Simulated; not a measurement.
`O[SiH](O)S[SiH](O)Cl` + `CN[SiH2]F` → `CN([SiH2]F)[SiH](O)O` + `O[SiH](S)Cl`  (ligand exchange at the Si–S bond)

Program: an electronic-structure code. Geometries: PBE0-D4/def2-TZVP. ΔE: electronic, gas phase. CCSD(T)/CBS is the MP2 limit (def2-TZVPP, def2-QZVPP) plus CCSD(T) − MP2 in def2-TZVPP, frozen cores. DFT in def2-TZVPP. B3LYP here is the variant with VWN-RPA as its local correlation; programs differ in this. One conformer a species, not always the lowest.

`O[SiH](O)S[SiH](O)Cl`:

Z-matrix (Å, degrees):
```
Si
O 1 1.631
S 1 2.159 2 110.6
O 1 1.625 2 108.2 3 118.4
H 1 1.476 2 113.5 3 -122.4
H 2 0.961 1 116.4 3 48.1
Si 3 2.111 1 100.3 2 -80.8
H 4 0.959 1 117.9 2 -41.1
O 7 1.626 3 109.5 1 168.6
Cl 7 2.075 3 109.8 1 47.4
H 7 1.471 3 114.3 1 -71.5
H 9 0.959 7 118.6 3 -49.0
```

`CN[SiH2]F`:

Z-matrix (Å, degrees):
```
C
N 1 1.449
H 1 1.096 2 112.9
H 1 1.094 2 111.2 3 122.0
H 1 1.092 2 109.4 3 -119.7
Si 2 1.693 1 125.5 3 98.3
H 2 1.007 1 113.9 3 -65.7
F 6 1.606 2 114.8 1 -76.1
H 6 1.481 2 108.5 1 41.1
H 6 1.480 2 108.0 1 165.7
```

`CN([SiH2]F)[SiH](O)O`:

```xyz
15

C    -0.155   -1.720   -0.596
N    -0.178   -0.313   -0.194
Si   -1.370    0.759   -0.781
F    -2.278    1.306    0.432
Si    0.996    0.211    0.962
O     0.546    1.714    1.437
O     2.519    0.304    0.387
H    -0.010   -2.371    0.271
H    -1.099   -2.004   -1.067
H     0.650   -1.925   -1.307
H    -2.252    0.009   -1.706
H    -0.810    1.979   -1.403
H     1.071   -0.789    2.047
H    -0.348    1.842    1.762
H     2.719    0.998   -0.244
```

`O[SiH](S)Cl`:

Z-matrix (Å, degrees):
```
Si
S 1 2.127
Cl 1 2.054 2 108.5
O 1 1.628 2 108.5 3 -122.4
H 1 1.471 2 114.2 3 119.7
H 2 1.343 1 93.9 3 -32.2
H 4 0.960 1 118.1 2 53.6
```

**Question.** Is it downhill or uphill in electronic energy at CCSD(T)/CBS, and by how much? (Estimate.)

**Answer.** The program gave: Uphill: ΔE = +3.5 kJ/mol.

**Question.** What do these levels give: B3LYP-D4, ωB97X-V, ωB97M-V, B2PLYP, PBE, r2SCAN, PBE0, B3LYP, MP2/def2-TZVPP, CCSD(T)/def2-TZVPP, HF/CBS(def2), MP2/CBS(def2)? (An estimate is asked.)

**Answer.** Computed: B3LYP-D4 5.6, ωB97X-V 3.5, ωB97M-V 2.7, B2PLYP 3.5, PBE 14.3, r2SCAN 7.5, PBE0 11.3, B3LYP 5.3, MP2/def2-TZVPP 3.0, CCSD(T)/def2-TZVPP -1.5, HF/CBS(def2) -2.1, MP2/CBS(def2) 8.0 kJ/mol.

Largest T1 diagnostic among the species: 0.012.

Wall times of runs on species here (7 to 15 atoms): B3LYP-D4/def2-TZVPP single point (4 runs), 6 to 12 s each on 2 threads, plus one NVIDIA H100 GPU for 2 of the runs; wB97X-V/def2-TZVPP single point (4 runs), 11 to 16 s each on 2 threads, plus one NVIDIA H100 GPU for 2 of the runs; MP2/def2-QZVPP single point (4 runs), 9 to 23 s each on 2 threads, plus one NVIDIA H100 GPU for 2 of the runs; PBE0-D4/def2-TZVP vibrational analysis (2 runs), 1.8 to 3.2 min each on 2 threads. They ran on AMD EPYC 7R13 or Arm Neoverse V1 (where recorded). Some hosts and some GPUs were shared, so the times are rough. The program was a development build.
